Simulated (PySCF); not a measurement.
A PySCF script (with the pyscf-properties extension) for the NMR shieldings of SMILES O=C([O-])[C@@H]1CCC[AsH]1, [C₅H₈AsO₂]-, on a PBE0-D3(BJ)/def2-SVP geometry:

```python
import basis_set_exchange as bse
import numpy as np
from pyscf import gto, dft
from pyscf.prop import nmr

atoms = """
O     3.403104    0.070631    0.571565
C     2.234780    0.033575    0.979650
O     1.770411    0.321300    2.112935
C     1.137509   -0.341946   -0.061493
C     0.740897    0.904531   -0.853193
C     0.018790    1.856922    0.100329
C    -1.050445    1.091409    0.890597
As   -0.459593   -0.815577    0.998828
H     1.473364   -1.153037   -0.726130
H     1.646352    1.374829   -1.276798
H     0.077453    0.634166   -1.696108
H    -0.415813    2.716909   -0.441370
H     0.757437    2.249496    0.814506
H    -1.154952    1.485784    1.911451
H    -2.038092    1.126190    0.404526
H    -1.314513   -1.221716   -0.245517
"""
names = dict.fromkeys(["O", "C", "As", "H"], "pcSseg-1")
basis = {el: gto.basis.parse(bse.get_basis(n, elements=[el], fmt="nwchem")) for el, n in names.items()}
mol = gto.M(atom=atoms, basis=basis, charge=-1, verbose=0)
mf = dft.RKS(mol, xc="CAM-B3LYP")
mf.grids.level = 2
mf.grids.alignment = dft.numint.BLKSIZE   # the property module wants whole blocks of grid points
mf.conv_tol = 1e-9
mf.kernel()

calc = nmr.RKS(mf)   # GIAO
C = mf.mo_coeff
Co = C[:, mf.mo_occ > 0]
resp = mf.gen_response(singlet=True, hermi=2)
def vind(x):   # induced exchange potential for any number of trial vectors
    d = np.einsum("pi,xij,qj->xpq", C, 2 * x.reshape(-1, C.shape[1], Co.shape[1]), Co, optimize=True)
    return np.einsum("xpq,pi,qj->xij", resp(d - d.transpose(0, 2, 1)), C, Co, optimize=True).ravel()
mo1, _ = nmr.rhf.solve_mo1(calc, with_cphf=vind)
sigma = calc.kernel(mo1)
for i, s in enumerate(sigma):   # ppm
    w = np.linalg.eigvalsh((s + s.T) / 2)
    print("%2d %-2s iso %8.1f  s11 %8.1f  s22 %8.1f  s33 %8.1f" % (i, mol.atom_pure_symbol(i), w.mean(), *w))
```

**Question.** What does it print?

**Answer.** 
```
 0 O  iso    -11.2  s11   -220.0  s22    -64.7  s33    251.0
 1 C  iso      3.0  s11    -87.0  s22     29.7  s33     66.1
 2 O  iso    -25.6  s11   -266.1  s22    -21.1  s33    210.3
 3 C  iso    123.8  s11     94.4  s22    123.5  s33    153.5
 4 C  iso    139.9  s11    115.0  s22    143.3  s33    161.3
 5 C  iso    154.2  s11    126.0  s22    166.0  s33    170.6
 6 C  iso    161.6  s11    131.0  s22    169.0  s33    184.7
 7 As iso   1466.2  s11   1273.4  s22   1537.2  s33   1587.9
 8 H  iso     28.9  s11     25.6  s22     26.8  s33     34.4
 9 H  iso     29.1  s11     24.4  s22     26.9  s33     36.1
10 H  iso     30.2  s11     26.2  s22     27.3  s33     37.0
11 H  iso     30.1  s11     24.4  s22     28.3  s33     37.5
12 H  iso     29.1  s11     25.6  s22     26.5  s33     35.3
13 H  iso     29.9  s11     24.6  s22     27.6  s33     37.4
14 H  iso     30.2  s11     24.7  s22     27.8  s33     38.1
15 H  iso     28.8  s11     22.8  s22     23.9  s33     39.7
```

These numbers come from an equivalent density-fitted implementation of the same equations, which agrees with the script to about 0.01 ppm for H and up to a few tenths of a ppm for heavy atoms, so last digits may differ.

Relativistic effects, spin–orbit coupling among them, are left out; they matter for As and for the light atoms bonded to it.

Size and cost of the density-fitted run: 200 basis functions, 49 s wall time on 1 thread of an Arm Neoverse V2, shared host; peak memory 1.2 GiB.
